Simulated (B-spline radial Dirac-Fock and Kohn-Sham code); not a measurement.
## The Li-like isoelectronic sequence (3 electrons), Z = 60 to 103

These are calculated numbers from a radial atomic solver; the model is Dirac-Fock ΔSCF + Breit + QED. Binding energies in eV, tabulated ground configurations ([He] 2s1 throughout). Correlation and solid-state effects are left out.

```tsv
ion	outermost level	NIST ionisation energy
Nd⁵⁷⁺	12341.4 (2s)	12341.66 ± 0.07
Pm⁵⁸⁺	12797.0 (2s)	12797.26 ± 0.07
Sm⁵⁹⁺	13262.5 (2s)	13262.85 ± 0.09
Eu⁶⁰⁺	13738.2 (2s)	13738.58 ± 0.09
Gd⁶¹⁺	14224.2 (2s)	14224.57 ± 0.1
Tb⁶²⁺	14720.7 (2s)	14721.02 ± 0.1
Dy⁶³⁺	15227.6 (2s)	15228.06 ± 0.11
Ho⁶⁴⁺	15745.4 (2s)	15745.77 ± 0.11
Cm⁹³⁺	36491.9 (2s)	36493 ± 0.9
Bk⁹⁴⁺	37456.6 (2s)	37457.6 ± 0.9
Cf⁹⁵⁺	38442.4 (2s)	38443.5 ± 1
Es⁹⁶⁺	39450.6 (2s)	39451.4 ± 1
Fm⁹⁷⁺	40481.2 (2s)	40482.2 ± 1.1
Md⁹⁸⁺	?	?
No⁹⁹⁺	42615.0 (2s)	42632 ± 6
Lr¹⁰⁰⁺	43718.2 (2s)	43759 ± 6
```

Task: Fill in the row of Md⁹⁸⁺.

Result: outermost 41535.9 (2s), NIST 41548 ± 6 eV.

NIST's values are for the lowest levels; a dash marks a value that is missing or belongs to another shell. Their kind here: theoretical.
